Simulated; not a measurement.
Stepwise reaction of `BCB(C)C` with hydrogen, as a gas-phase model of exchange steps in deposition or etching. ΔE in kJ/mol.

Program: an electronic-structure code. Geometries: PBE0-D4/def2-TZVP. ΔE: electronic, gas phase. CCSD(T)/CBS is the MP2 limit (def2-TZVPP, def2-QZVPP) plus CCSD(T) − MP2 in def2-TZVPP, frozen cores. This one scheme is used for every species. DFT in def2-TZVPP. B3LYP here is the variant with VWN-RPA as its local correlation; programs differ in this. One conformer a species, not always the lowest.

```
step                       reaction  PBE-D4  B3LYP-D4  ωB97M-V  CCSD(T)/CBS
   1  `BCB(C)C` + H₂ → `BCBC` + CH₄   -13.1     -19.4    -16.9        -16.7
   2      `BCBC` + H₂ → `BCB` + CH₄   -10.2     -17.5    -15.4        -15.9
```

(1) By hand: ΔE of the 2 steps together at CCSD(T)/CBS.

Results:

(1) (-16.7) + (-15.9) = -32.6 kJ/mol, or -16.3 kJ/mol a step.

In ΔE the steps differ by no more than 0.8 kJ/mol. All are downhill at CCSD(T)/CBS. PBE-D4 differs from CCSD(T)/CBS by 3.6 to 5.7 kJ/mol a step. Isolated molecules leave out the surface, adducts and barriers. Largest T1 diagnostic: 0.011.

Wall times of runs on species here (2 to 15 atoms): PBE-D4/def2-TZVPP single point (5 runs), 0.1 to 3.9 s each; MP2/def2-QZVPP single point (3 runs), 12 to 35 s each. They ran on 2 to 4 threads of Arm Neoverse V1 (where recorded). Some hosts were shared with other jobs. The program was a development build.
